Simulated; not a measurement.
CH7BFNSn (`FBN[CH2][SnH3]`). The species carries charge 0 and has multiplicity 1. Sn takes the def2 core potential.

Cartesian coordinates in Å:
```
F -0.619 -1.487 -2.148
B 0.525 -0.824 -1.935
N 0.854 -0.427 -0.644
C 0.065 -0.640 0.550
Sn -0.770 1.204 1.331
H 1.244 -0.585 -2.861
H 1.710 0.086 -0.510
H 0.657 -1.121 1.332
H -0.763 -1.307 0.311
H -1.533 0.948 2.839
H 0.517 2.316 1.528
H -1.887 1.836 0.207
```

Task: List the harmonic frequencies (cm⁻¹, unscaled) at PBE0-D4/def2-TZVP. (Estimate.)

Result: Computed: 40, 76, 148, 213, 320, 389, 410, 565, 626, 643, 681, 717, 727, 792, 895, 943, 1090, 1157, 1226, 1238, 1401, 1473, 1538, 1927, 1935, 1949, 2634, 3067, 3144, 3644.

Task: Is this a minimum?

Result: Yes, all 30 modes are real.

Task: Give the ideal-gas thermochemistry at 298.15 K and 1 bar (rigid rotor, harmonic oscillator; point group C1, symmetry number 1).

Result: Zero-point energy 213.0 kJ/mol; H(298) − E = 235.8 kJ/mol; entropy 375.9 J/(mol·K), of which translation 173.7, rotation 118.1, vibration 84.1; G(298) − E = 123.7 kJ/mol. Modes under 100 cm⁻¹ are hindered rotations or soft bends, so the harmonic entropy is rough.

Task: And at 400, 500, 600, 800 and 1000 K?

Result: 
```csv
T (K),H − E (kJ/mol),S (J/mol/K),G − E (kJ/mol)
400,249.3,414.6,83.4
500,264.8,449.1,40.2
600,282.1,480.7,-6.3
800,321.1,536.7,-108.2
1000,364.3,584.8,-220.5
```

Wall-clock times of runs on this molecule (12 atoms): PBE0-D4/def2-TZVP relaxation, 98 s; PBE0-D4/def2-TZVP vibrational analysis, 3.5 min. They ran on 4 threads of Arm Neoverse N1 (where recorded). Some hosts were shared with other jobs. The program was a development build.
